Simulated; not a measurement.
Reaction (formal exchange of groups at the Se–C bond): `NC(F)[SeH]` + `C1OCS1` → `[SeH]C1OCS1` + `NCF`

Calculated with an electronic-structure code (gas phase, PBE0-D4/def2-TZVP geometries, no zero-point term in ΔE). CCSD(T)/CBS is the MP2 limit (def2-TZVPP, def2-QZVPP) plus CCSD(T) − MP2 in def2-TZVPP, frozen cores. Functionals use def2-TZVPP. For Se outer-core shells are correlated without core-valence functions, which leaves a few kJ/mol of doubt a bond. Scalar relativity is left out up to krypton. Each species was taken in one conformer, which may not be the lowest.

`NC(F)[SeH]`:

```xyz
8

N     0.164   -0.065   -1.280
C     0.284    0.250    0.082
F     0.055    1.586    0.283
Se   -1.006   -0.763    1.205
H     0.724   -0.854   -1.561
H    -0.790   -0.154   -1.604
H     1.291    0.026    0.432
H    -0.721   -0.026    2.443
```

`C1OCS1`:

Z-matrix (Å, degrees):
```
C
S 1 1.828
O 1 1.416 2 94.4
H 1 1.094 2 113.6 3 116.5
H 1 1.094 2 113.5 3 -116.4
C 2 1.828 1 72.2 3 0.4
H 6 1.093 2 113.6 1 -116.8
H 6 1.094 2 113.5 1 116.1
```

`[SeH]C1OCS1`:

Z-matrix (Å, degrees):
```
C
O 1 1.407
Se 1 1.962 2 115.8
S 1 1.818 2 94.6 3 115.8
H 1 1.090 2 111.7 3 -124.2
C 2 1.418 1 98.9 3 -109.1
H 3 1.472 1 94.8 2 -83.4
H 6 1.093 2 112.3 1 110.3
H 6 1.091 2 111.6 1 -124.4
```

`NCF`:

Z-matrix (Å, degrees):
```
C
F 1 1.406
N 1 1.402 2 113.7
H 1 1.092 2 106.1 3 121.3
H 1 1.092 2 106.1 3 -121.3
H 3 1.010 1 112.8 2 62.5
H 3 1.010 1 112.8 2 -62.5
```

| species | PBE0-D4 energy (Eh) |
| --- | --- |
| `NC(F)[SeH]` | -2596.25153 |
| `C1OCS1` | -551.75029 |
| `[SeH]C1OCS1` | -2953.02571 |
| `NCF` | -194.98592 |

(1) Work out ΔE.

Largest T1 diagnostic among the species: 0.012.

Results:

(1) ΔE = (-2953.02571) + (-194.98592) − (-2596.25153) − (-551.75029) = -0.00981 Eh = -25.8 kJ/mol. CCSD(T)/CBS gives -28.4 kJ/mol.

The D4 term adds −3.6 kJ/mol with B3LYP and −2.0 kJ/mol with PBE0; it sums over pairs of atoms, weighted by their polarisabilities, and B3LYP, whose exchange is more repulsive, gets the larger term. In def2-TZVPP, CCSD(T) changes the Hartree–Fock value by −7.8 kJ/mol (the triples alone add −1.8 kJ/mol) and MP2 changes it by −12.5 kJ/mol.

B3LYP here is the variant with VWN-RPA as its local correlation; programs differ in this.

Wall times of runs on species here (7 to 9 atoms): PBE0-D4/def2-TZVPP single point (4 runs), 1.1 to 3.8 s each on 2 to 4 threads; MP2/def2-QZVPP single point (4 runs), 6 to 27 s each on 2 to 4 threads; PBE0-D4/def2-TZVP relaxation (4 runs), 8 to 40 s each on 2 to 4 threads; PBE0-D4/def2-TZVP vibrational analysis (3 runs), 32 to 78 s each on 2 threads; CCSD(T)/def2-TZVPP single point (4 runs), 13 s to 3.8 min each on 2 to 4 threads. They ran on various Arm Neoverse and Intel Xeon processors. The hosts were shared, so the times are rough. The program was a development build.
